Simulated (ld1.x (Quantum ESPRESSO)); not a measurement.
# PBE ultrasoft dataset for europium (Eu), fully relativistic all-electron reference.

```
Element                 : europium
Generator               : ld1.x (Quantum ESPRESSO) 7.5
Type                    : ultrasoft
Functional              : PBE
Relativity              : fully relativistic
Frozen core             : [Kr] 4d10
Valence charge          : 17
Reference configuration : 4f6 5s2 5p6 5d1 6s2 6p0
Partial waves           : 5s (bound): rcut 1.75, rcutus 1.90 bohr; 6s (bound): rcut 1.75, rcutus 1.90 bohr; 5p (bound): rcut 2.55, rcutus 2.95 bohr; 6p (bound, empty): rcut 2.55, rcutus 2.95 bohr; 5d (bound): rcut 2.00, rcutus 2.70 bohr; 5d channel at 0.8 Ry: rcut 2.00, rcutus 2.70 bohr; 4f (bound): rcut 1.20, rcutus 1.45 bohr; 4f channel at -0.3 Ry: rcut 1.20, rcutus 1.45 bohr
Local potential         : all-electron potential smoothed inside 2.95 bohr (lloc = -1)
Core correction         : none
Augmentation charge     : PSQ, radius 0.90 bohr
```

Open shells are filled in proportion to 2j + 1 (rel_dist='average').

All-electron outer shells of the reference configuration (PBE, scalar-relativistic, ld1.x):

```
shell  level (eV)  outermost node (bohr)  outermost maximum (bohr)
   4p     -265.34                   0.30                      0.55
   4d     -141.58                   0.27                      0.57
   5s      -48.22                   0.67                      1.21
   5p      -26.63                   0.72                      1.38
   4f       -8.36                      –                      0.59
   6s       -4.06                   1.63                      3.43
   5d       -2.64                   0.81                      1.98
   6p       -1.33                   1.96                      4.63
```

What the tests gave:

```json
{
 "Cutoffs needed": "70 Ry and 110 Ry (the cutoffs (Ry, on a coarse ladder) from which the occupation-weighted sum of valence levels, in a spherical-Bessel basis at the reference potential, stays within 10 and 1 mRy of its value at 400 Ry)",
 "Ghost test": "no extra level below or beside the all-electron valence levels (s, p1/2, p3/2, d3/2, d5/2, f5/2, f7/2 tested) (spherical-Bessel basis up to 400 Ry, 20 bohr box)",
 "Configuration tests": "test run stopped at test 1 of 7 (negative rho)",
 "Lowest eigenvalue of the overlap operator": "0.08 (p3/2 channel)",
 "Density cutoff estimated by the generator": "648 Ry"
}
```

Generation and tests took about 5.7 s on one core of a shared server CPU.
